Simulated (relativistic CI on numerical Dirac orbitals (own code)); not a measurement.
**Electric-dipole lines of Md³⁰⁺**

Calculated at this level of theory: Dirac-Coulomb-Breit CI, orbitals from a KLI potential per configuration, a model potential for QED, unscaled Slater integrals (own radial code, finite nucleus).

Configuration list (outside the closed core [Kr] 4d10 4f14): 5s²5p⁶5d³, 5s²5p⁶5d²5f, 5s²5p⁵5d⁴, 5s²5p⁶5d²6s, 5s²5p⁶5d²5g, 5s5p⁶5d⁴, 5s²5p⁶5d²6p, 5s²5p⁶5d5f6s, 5s5p⁶5d³5f, 5s²5p⁶5d6s6p, 5s²5p⁶5d5f², 5s²5p⁶5f³, 5s²5p⁶5f²6s, 5s²5p⁶5f²5g, 5s²5p⁶5f²6p, 5s²5p⁶5d6s², 5s²5p⁶5f6s², 5s²5p⁶5g6s², 5s²5p⁶6s²6p, 5s²5p⁶5d5g², 5s²5p⁶5f5g², 5s²5p⁶5g²6s, 5s²5p⁶5g³, 5s²5p⁶5g²6p, 5p⁶5d⁵, 5p⁵5d⁶, 5s²5p⁶5d5f6p, 5s²5p⁶5f6s6p, 5s²5p⁶5f5g6p, 5s²5p⁶5f6p². Double excitations out of closed p, d and f shells are left out; levels of such configurations are missing from the list, as are those of other unlisted configurations, and high levels can miss mixing partners. These lack a partner that the ground configuration has and come out too high: 5s5p⁶5d³5f.

```
λ vac (nm)                  Lower                      Upper   A (s⁻¹)  E lower (cm⁻¹)  E upper (cm⁻¹)
    6.0862    5s²5p⁶5d³ ⁴F5/2 [2]   5s²5p⁶5d²5f ²F°7/2 [181]  6.51e+11          146593         1789663
    6.1120    5s²5p⁶5d³ ⁴F3/2 [1]   5s²5p⁶5d²5f ²F°5/2 [132]  4.40e+12               0         1636119
    6.1152    5s²5p⁶5d³ ²G7/2 [5]   5s²5p⁶5d²5f ²H°9/2 [188]  3.03e+12          171018         1806278
    6.1340    5s²5p⁶5d³ ⁴F5/2 [2]   5s²5p⁶5d²5f ⁴D°7/2 [179]  1.46e+12          146593         1776850
    6.1364    5s²5p⁶5d³ ²H9/2 [6]  5s²5p⁶5d²5f ²I°11/2 [186]  4.51e+12          172540         1802151
    6.1456    5s²5p⁶5d³ ⁴F5/2 [2]   5s²5p⁶5d²5f ²F°5/2 [178]  1.00e+12          146593         1773777
    6.1614    5s²5p⁶5d³ ⁴F5/2 [2]   5s²5p⁶5d²5f ⁴F°5/2 [177]  1.09e+12          146593         1769591
    6.1765    5s²5p⁶5d³ ⁴P1/2 [4]   5s²5p⁶5d²5f ⁴D°1/2 [180]  3.13e+12          170369         1789403
    6.2053    5s²5p⁶5d³ ⁴F3/2 [1]   5s²5p⁶5d²5f ²D°3/2 [125]  1.19e+12               0         1611513
    6.2073    5s²5p⁶5d³ ⁴P3/2 [3]   5s²5p⁶5d²5f ⁴F°5/2 [177]  1.04e+12          158572         1769591
    6.2078    5s²5p⁶5d³ ⁴F3/2 [1]   5s²5p⁶5d²5f ⁴F°3/2 [123]  2.00e+12               0         1610866
    6.2273    5s²5p⁶5d³ ²G7/2 [5]   5s²5p⁶5d²5f ⁴D°7/2 [179]  1.07e+12          171018         1776850
    6.2353    5s²5p⁶5d³ ²D5/2 [7]   5s²5p⁶5d²5f ²F°7/2 [194]  1.83e+12          220919         1824697
    6.2686    5s²5p⁶5d³ ²G7/2 [5]   5s²5p⁶5d²5f ⁴G°9/2 [175]  7.73e+11          171018         1766269
    6.3049    5s²5p⁶5d³ ²D5/2 [7]   5s²5p⁶5d²5f ²P°3/2 [190]  2.10e+12          220919         1806989
    6.3163    5s²5p⁶5d³ ²D5/2 [7]   5s²5p⁶5d²5f ²D°5/2 [187]  1.34e+12          220919         1804119
    6.4911    5s²5p⁶5d³ ⁴F5/2 [2]   5s²5p⁶5d²5f ²G°7/2 [151]  6.78e+11          146593         1687152
    6.5823    5s²5p⁶5d³ ²H9/2 [6]   5s²5p⁶5d²5f ²G°9/2 [152]  1.24e+12          172540         1691764
    7.0177    5s²5p⁶5d³ ⁴F9/2 [9]  5s²5p⁶5d²5f ²H°11/2 [172]  5.48e+11          325522         1750482
    7.1323  5s²5p⁶5d³ ²H11/2 [13]  5s²5p⁶5d²5f ²H°11/2 [172]  8.82e+11          348419         1750482
```

Terms are leading LS components. Brackets give the number of a level in order of energy, since labels repeat. The list gives strong lines, with weight on those to low levels, without lines whose two gauges differ by over a factor of 2.5, among the lowest 200 of 2447 levels, so that lines to higher ones, which can be the strongest, are missing. Levels whose partners in the same complex of configurations lie outside the list can be far off, and so can their lines. Rates are taken at the computed energies, electric ones in the length gauge.

At this charge energies of transitions that change n are usually good to better than 1 %, and those within a shell (Δn = 0) to a few per cent. Terms inside the open d or f shell come out 10 to 20 % too wide with unscaled integrals.

LS names give the leading component of a level, which can be under half, so a name can repeat, a term be missing and a line seem to break the LS rules.

The run behind this took 4.7 s of wall time on one thread of Arm Neoverse N1. The host was shared with other jobs.
